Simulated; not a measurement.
Results of a calculation; reference values are marked as such.
Species: Rf3+. Configuration: [Hg] 5f14 6p5.75 7s1 7p0.25 (fractional occupations, a model configuration). Level of theory: Dirac Kohn-Sham, SOGGA, spin-unpolarised, spherical densities, finite nucleus; open shells fill j = l - 1/2 first; Fermi nuclear charge, rms radius 5.95 fm (estimated from 0.836 A^(1/3) + 0.57 fm) (a radial shooting solver on a logarithmic mesh with Libxc functionals).

Normalised radial functions P(r) = r R(r) (large component), r in bohr:

```
   r/bohr * 6s1/2, o 6p1/2, + 6d5/2 (the largest magnitude, 1.14, reaches the edge; | marks zero, & curves that meet)
0.0004831                             & *
 0.000567                             & *
  0.00066                             & *
0.0007746                             & *
 0.000909                             +o*
 0.001058                             +o *
 0.001242                             +o *
 0.001457                             +o *
 0.001696                             +o *
 0.001991                             +o *
 0.002336                             +o  *
  0.00272                             +o  *
 0.003192                             + o *
 0.003716                             + o *
  0.00436                             + o *
 0.005117                             + o *
 0.005957                             +  &
 0.006991                             +  &
 0.008203                             + *o
  0.00955                             + * o
  0.01121                             +*  o
  0.01315                            *+    o
  0.01531                           * +    o
  0.01797                          *  +    o
  0.02108                         *   |+   o
  0.02455                        *    |+   o
  0.02881                       *     |+  o
   0.0338                        *    | &
  0.03935                         *   |o+
  0.04618                           *o|  +
  0.05419                         o   |* +
  0.06309                       o     |   &
  0.07404                      o      |   +  *
  0.08619                      o      |   +   *
   0.1011                        o    |  +   *
   0.1187                           o |+  *
   0.1382                            *+  o
   0.1622                      *   +  |      o
   0.1903                   *    +    |        o
   0.2215                   *    +    |        o
     0.26                        &    |   o
   0.3051                          +o |  *
   0.3552                    o        |+        *
   0.4168                o            |   +          *
   0.4891                o            |      +     *
   0.5694                      o      |    *  +
   0.6682                       *     |  o   +
   0.7841           *                 |  +          o
   0.9128    *                     +  |                    o
    1.071  *                  +       |                        o
    1.257     *          +            |                       o
    1.463          * +                |                    o
    1.717           +     *           |              o
    1.999           +          *      |         o
    2.346             +            *  |    o
    2.753                +           *|  o
    3.205                    +        *o
    3.761                       +     &
    4.414                          +  &
    5.139                           + &
     6.03                            +&
    7.077                             &
    8.238                             &
    9.668                             &
```

6s1/2: eigenvalue -106.35 eV, 5 radial nodes at r = 0.0121, 0.0516, 0.134, 0.291, 0.615 bohr, <r> = 1.14 bohr, 90 % of the charge inside 1.62 bohr. 6p1/2: eigenvalue -79.045 eV, 4 radial nodes at r = 0.0418, 0.126, 0.289, 0.635 bohr, <r> = 1.25 bohr, 90 % of the charge inside 1.79 bohr. 6d5/2 (empty): eigenvalue -26.948 eV, 3 radial nodes at r = 0.134, 0.346, 0.850 bohr, <r> = 2.14 bohr, 90 % of the charge inside 3.18 bohr.

Time and hardware: the run behind this took 0.31 s on one thread (processor not recorded).
